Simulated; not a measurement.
Reactions of CH$_{3}$F$_{3}$Ge (`[CH3][Ge]([F])([F])[F]`).

Computed with an electronic-structure code on PBE0-D4/def2-TZVP structures; ΔE is electronic, products minus reactants. CBS: MP2 limit from def2 TZ/QZ plus the TZ coupled-cluster correction, frozen cores. This one scheme is used for every species. Double bonds are as drawn, so ΔE can hold a change between cis and trans. For Br, Ge, Se outer-core shells are correlated without core-valence functions, which leaves a few kJ/mol of doubt a bond. Scalar relativity is left out up to krypton. One conformer a species, not always the lowest.

**Question.** Order these by ΔE at CCSD(T)/CBS, lowest first. (Estimate.)
A. `[CH3][Ge]([F])([F])[F]` + `C/C(Br)=C\F` → `[CH3][Ge]([F])([F])[Br]` + `C/C(F)=C\F`
B. `[CH3][Ge]([F])([F])[F]` → `[F][Ge][F]` + `CF`
C. `[CH3][Ge]([F])([F])[F]` + H₂O → `[OH][Ge]([F])([F])[F]` + CH₄
D. `[CH3][Ge]([F])([F])[F]` + H₂Se → `[F][Ge]([F])([F])[SeH]` + CH₄
E. `[CH3][Ge]([F])([F])[F]` + H₂ → `[CH3][GeH]([F])[F]` + H–F
F. `[CH3][Ge]([F])([F])[F]` + `O=C=NBCl` → `O=C=[N][Ge]([F])([F])[F]` + `CBCl`
G. `[CH3][Ge]([F])([F])[F]` + HCl → `[CH3][Ge]([F])([F])[Cl]` + H–F
H. `[CH3][Ge]([F])([F])[F]` + NH₃ → `[CH3][Ge]([NH2])([F])[F]` + H–F

**Answer.** D (-10.4 kcal/mol), C (-4.7 kcal/mol), G (-1.7 kcal/mol), A (+5.0 kcal/mol), H (+10.4 kcal/mol), E (+12.4 kcal/mol), F (+18.1 kcal/mol), B (+50.2 kcal/mol).

Largest T1 diagnostic: 0.016, for `O=C=NBCl`.

Wall times of runs on species here (2 to 10 atoms): PBE0-D4/def2-TZVP relaxation (21 runs), 0.15 to 53 s each; PBE0-D4/def2-TZVP vibrational analysis (21 runs), 0.15 s to 4.7 min each. They ran on 2 to 4 threads of various AMD EPYC, Arm Neoverse and Intel Xeon processors (where recorded). Some hosts were shared, so the times are rough. The program was a development build.
